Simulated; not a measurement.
Polarisabilities and homonuclear dispersion coefficients (atomic units). Code: a radial shooting solver on a logarithmic mesh with Libxc functionals. Model: scalar-relativistic Kohn-Sham, PBE, spin-polarised, spherical densities, finite nucleus; open shells are filled with parallel spins first (spin-orbit coupling, left out, can overturn this in heavy ions); Fermi nuclear charge, rms radius of each element as measured or else 0.836 A^(1/3) + 0.57 fm. Response by self-consistent Sternheimer equations with the Hartree and adiabatic LDA kernel, the relativistic mass of each level held fixed and spin-orbit coupling left out. For heavy and open-shell atoms this level of theory can miss by tens of per cent. "Uncoupled" leaves out the induced potential. Quadrupole and octupole values are given only where no p, d or f shell is open.

species,configuration,alpha1 (bohr^3),"alpha1, uncoupled",C6,recommended alpha1
Sg,[Rn] 5f14 6d4 7s2,63.28,130.4,819.1,40 +/- 4
Fm+,[Rn] 5f12 7s1,48.16,77.17,414.2,-
V,[Ar] 3d3 4s2,86.00,161.0,912.5,87 +/- 10
Cf,[Rn] 5f10 7s2,127.1,232.7,1862,122 +/- 20
Fe2+,[Ar] 3d6,4.128,5.100,11.99,-

Recommended values: Schwerdtfeger and Nagle, table of static dipole polarisabilities (2023 update), measured or computed.

Run times: 5 timed runs behind this took 0.53 to 4.6 s of wall time each (median 2 s), on one thread (processor not recorded).
